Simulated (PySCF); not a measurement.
Isomers of C8H13NSi, one GFN2-xTB conformer each. Single-point energies are computed at PBE0/pcSseg-1 (PySCF, gas phase, no added dispersion term), electronic only.

| SMILES | GFN2-xTB relative energy (kJ/mol) |
| --- | --- |
| C[Si](C)(C)c1ccncc1 | 85.2 |
| C#CC[Si@](C)(C#N)C(C)C | 342.0 |
| c1ccn([SiH2]CC2CC2)c1 | 0.0 |
| C[Si](C)(C)c1cccnc1 | 83.4 |
| C=C(C)[C@@H]1C[SiH2][C@H]1CC#N | 203.9 |
| C[Si](C)(C)c1ccccn1 | 89.1 |

Conformers: `[CH:1]#[C:2][CH2:3][Si@:4]([CH3:5])([C:6]#[N:7])[CH:8]([CH3:9])[CH3:10]` with C2–C3–Si4–C5 -67°, C3–Si4–C8–C9 177°; `[cH:1]1[cH:2][cH:3][n:4]([SiH2:5][CH2:6][CH:7]2[CH2:8][CH2:9]2)[cH:10]1` with C3–N4–Si5–C6 -82°, N4–Si5–C6–C7 -60°, Si5–C6–C7–C8 150°; `[CH2:1]=[C:2]([CH3:3])[C@@H:4]1[CH2:5][SiH2:6][C@H:7]1[CH2:8][C:9]#[N:10]` with C1–C2–C4–C5 -142°, Si6–C7–C8–C9 -74°, C2–C4–C5–Si6 -137°, C4–C5–Si6–C7 12°, C5–Si6–C7–C8 -130°, C2–C4–C7–Si6 140°.

Task: What does PBE0/pcSseg-1 give for the same structures?

Result: 
```csv
SMILES,PBE0/pcSseg-1 E (Eh),PBE0/pcSseg-1 (kJ/mol),GFN2-xTB (kJ/mol),point group
C[Si](C)(C)c1cccnc1,-656.33548,0.0,83.4,Cs
C[Si](C)(C)c1ccncc1,-656.33491,1.5,85.2,Cs
C[Si](C)(C)c1ccccn1,-656.33342,5.4,89.1,C1
c1ccn([SiH2]CC2CC2)c1,-656.28507,132.3,0.0,C1
C#CC[Si@](C)(C#N)C(C)C,-656.25312,216.2,342.0,C1
C=C(C)[C@@H]1C[SiH2][C@H]1CC#N,-656.24081,248.5,203.9,C1
```

GFN2-xTB puts c1ccn([SiH2]CC2CC2)c1 lowest instead; measured from each level's own lowest isomer, the values differ by up to 132.3 kJ/mol (c1ccn([SiH2]CC2CC2)c1: 0.0 against 132.3). As drawn, the lowest has an aromatic ring, which the highest lacks; the highest has a four-membered ring, a C≡N group and a C=C bond outside aromatic rings, which the lowest lacks. Neighbours about 10 kJ/mol apart or less (C[Si](C)(C)c1cccnc1 and C[Si](C)(C)c1ccncc1; C[Si](C)(C)c1ccncc1 and C[Si](C)(C)c1ccccn1) can change places with a better method, another conformer or zero-point energy.

Task: Which frontier levels, dipoles and rotational constants go with these structures?

Result: 
| SMILES | HOMO (eV, PBE0/pcSseg-1) | LUMO (eV) | dipole (D) | A, B, C (MHz) |
| --- | --- | --- | --- | --- |
| C[Si](C)(C)c1cccnc1 | -7.17 | -0.74 | 2.37 | 2028, 724.2, 646.9 |
| C[Si](C)(C)c1ccncc1 | -7.19 | -0.91 | 2.72 | 2045, 714.7, 641.0 |
| C[Si](C)(C)c1ccccn1 | -6.97 | -0.80 | 1.80 | 2023, 741.1, 659.1 |
| c1ccn([SiH2]CC2CC2)c1 | -6.13 | 0.73 | 1.78 | 1817, 825.3, 666.5 |
| C#CC[Si@](C)(C#N)C(C)C | -7.72 | -0.14 | 3.57 | 1284, 838.9, 716.7 |
| C=C(C)[C@@H]1C[SiH2][C@H]1CC#N | -7.36 | -0.27 | 4.20 | 1533, 782.5, 600.0 |

Task: As an exercise, what shares would exp(−E/RT) give at 1000 K from these electronic energies alone (no entropy, no degeneracies)?

Result: RT = 8.314 kJ/mol: C[Si](C)(C)c1cccnc1 42.4 %, C[Si](C)(C)c1ccncc1 35.5 %, C[Si](C)(C)c1ccccn1 22.1 %, c1ccn([SiH2]CC2CC2)c1 under 0.1 %, C#CC[Si@](C)(C#N)C(C)C under 0.1 %, C=C(C)[C@@H]1C[SiH2][C@H]1CC#N under 0.1 %.

Time and hardware: 6 timed runs behind this (PBE0/pcSseg-1 NMR shielding; inputs of 23 atoms) took 31 s to 2.8 min of wall time each (median 77 s), on one thread of various AMD EPYC, Arm Neoverse and Intel Xeon processors (where recorded). Some hosts were shared with other jobs.
